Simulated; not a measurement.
Reactions of CH5BN2O (`NB1NCO1`).

Calculated with an electronic-structure code (gas phase, PBE0-D4/def2-TZVP geometries, no zero-point term in ΔE). CBS: MP2 limit from def2 TZ/QZ plus the TZ coupled-cluster correction, frozen cores. This one scheme is used for every species, atoms too. Functionals use def2-TZVPP. B3LYP here is the variant with VWN-RPA as its local correlation; programs differ in this. No spin–orbit coupling; open shells (•) take unrestricted orbitals. Spin–orbit coupling would lower the free atoms: a little for B, C, O. For Ge outer-core shells are correlated without core-valence functions, so the limit isn't a true one: a few kJ/mol of doubt a bond, and 10 to 20 or more in all where bonds break to atoms. Scalar relativity is left out up to krypton. One conformer a species, not always the lowest.

```csv
reaction,CCSD(T)/CBS(def2) (kJ/mol)
`NB1NCO1` → `N=COBN`,27
`NB1NCO1` → `N=C(N)BO`,?
`NB1NCO1` + `N[SiH2][S][GeH3]` → `B1NCO1` + `N[SiH2][S][GeH2][NH2]`,69
`NB1NCO1` → B• + C• + 5 H• + 2 N• + O•,4073
`NB1NCO1` + HCl → `ClB1NCO1` + NH₃,4
`NB1NCO1` → `N=C(O)BN`,111
`NB1NCO1` + H₂ → `B1NCO1` + NH₃,?
`NB1NCO1` + H–F → `FB1NCO1` + NH₃,-45
```

(1) Fill in the missing values. (Best estimate.)

Largest T1 diagnostic: 0.014, for `N=C(N)BO`.

## Answers

(1) The program gave: `NB1NCO1` → `N=C(N)BO`: +121.5 kJ/mol; `NB1NCO1` + H₂ → `B1NCO1` + NH₃: +64.3 kJ/mol.

Wall-clock times of runs on species here (2 to 13 atoms): PBE0-D4/def2-TZVPP single point (13 runs), 0.05 to 11 s each on 2 to 4 threads, plus one NVIDIA H100 GPU for one of the runs; PBE0-D4/def2-TZVP vibrational analysis (11 runs), 0.15 s to 6.4 min each on 2 to 4 threads. They ran on various AMD EPYC and Arm Neoverse processors (where recorded). Some hosts and some GPUs were shared, and the program was a development build.
